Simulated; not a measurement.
(1) Predict a relaxed structure of Mo2(O2CH)4 (C4H4Mo2O8), charge 0, singlet, at PBE-D4/def2-SVP.

## Answers

(1) 
```xyz
18

Mo   -0.7442   -0.5014    0.5475
Mo    0.7434    0.5022   -0.5479
O    -1.1118    1.1850    1.7308
C    -0.4091    2.2236    1.4817
H    -0.5761    3.1381    2.0929
O     0.4771    2.2570    0.5608
O    -2.2384    0.1100   -0.7841
C    -1.8661    0.8349   -1.7692
H    -2.6340    1.1785   -2.4972
O    -0.6496    1.1819   -1.9540
O    -0.4777   -2.2563   -0.5610
C     0.4101   -2.2237   -1.4804
H     0.5800   -3.1395   -2.0889
O     1.1111   -1.1843   -1.7310
O     0.6488   -1.1816    1.9533
C     1.8654   -0.8351    1.7680
H     2.6335   -1.1798    2.4953
O     2.2376   -0.1097    0.7833
```
Point group D4h (tolerance 0.1 Å). This is one stationary point.

In the def2 sets Mo takes a core potential; there is no spin–orbit coupling. The restricted singlet is unstable towards broken spin symmetry in Hartree–Fock (as tested in another run); at PBE-D4/def2-SVP this wasn't settled. The relaxation made no stability test and no search for a lower SCF solution.

The PBE-D4/def2-SVP relaxation behind this (18 atoms in its input) needed 31 s on 4 threads of Arm Neoverse V1. Launch command: `dft run in.yaml --threads 4 --pin off --events-out ev --progress --plain --max-ram 6963MiB`. The host was shared with other jobs. The program was a development build.
